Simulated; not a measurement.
CHO2, SMILES `O=C[O+]` (near-degenerate triplet) (charge 1, multiplicity 3). This triplet lies within 0.05 eV of the relaxed singlet at the level frozen-core CCSD(T)/cc-pVTZ.

Cartesian coordinates (Å):
SMILES: O=C[O+]
```xyz
4

O     -1.0292    -0.6375    -0.3230
C      0.0002    -0.0001    -0.0053
O      1.0490    -0.4774     0.4835
H     -0.0200     1.1149    -0.1746
```
Charge +1, spin multiplicity 3.

Frozen-core energies in cc-pVDZ from the program at a geometry from B3LYP-D3(BJ)/def2-TZVP; the HF reference has <S^2> = 2.02 and the T1 diagnostic is 0.029.

| level | energy (Ha) | difference from CCSDT(Q) (mHa) |
|---|---|---|
| HF | -187.77781 | 443.76 |
| MP2 | -188.17056 | 51.01 |
| CCSD | -188.20556 | 16.01 |
| CCSD(T) | -188.21882 | 2.76 |
| CCSDT | -188.22032 | 1.25 |
| CCSDT(Q) | -188.22157 | 0.00 |
